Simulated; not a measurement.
Consider the isomerisation: `C[O][Al]([CH3])[SiH3]` → `CO[CH2][AlH][SiH3]`.

Calculated with an electronic-structure code (gas phase, PBE0-D4/def2-TZVP geometries, no zero-point term in ΔE). CCSD(T)/CBS is the MP2 limit (def2-TZVPP, def2-QZVPP) plus CCSD(T) − MP2 in def2-TZVPP, frozen cores. Each species was taken in one conformer, which may not be the lowest.

| species | SCS-MP2/def2-QZVPP energy (Eh) |
| --- | --- |
| `C[O][Al]([CH3])[SiH3]` | -687.71336 |
| `CO[CH2][AlH][SiH3]` | -687.61632 |

(1) Work out ΔE.

Largest T1 diagnostic among the species: 0.013.

Results:

(1) ΔE = (-687.61632) − (-687.71336) = 0.09704 Eh = +60.9 kcal/mol. CCSD(T)/CBS gives +59.8 kcal/mol.

From PBE to PBE0 (25 % exact exchange), in def2-TZVPP and without D4, ΔE moves by +1.1 kcal/mol. The D4 term adds −0.9 kcal/mol with B3LYP and −0.5 kcal/mol with PBE0; it sums over pairs of atoms, weighted by their polarisabilities, and B3LYP, whose exchange is more repulsive, gets the larger term.

B3LYP here is the variant with VWN-RPA as its local correlation; programs differ in this.

Wall times of runs on species here (14 atoms): PBE0-D4/def2-TZVPP single point (2 runs), 3.9 to 4.6 s each; CCSD(T)/def2-TZVPP single point (2 runs), 7.6 to 18 min each. They ran on 4 threads of Arm Neoverse V2 or Intel Xeon Platinum 8259CL. The hosts were shared, so the times are rough. The program was a development build.
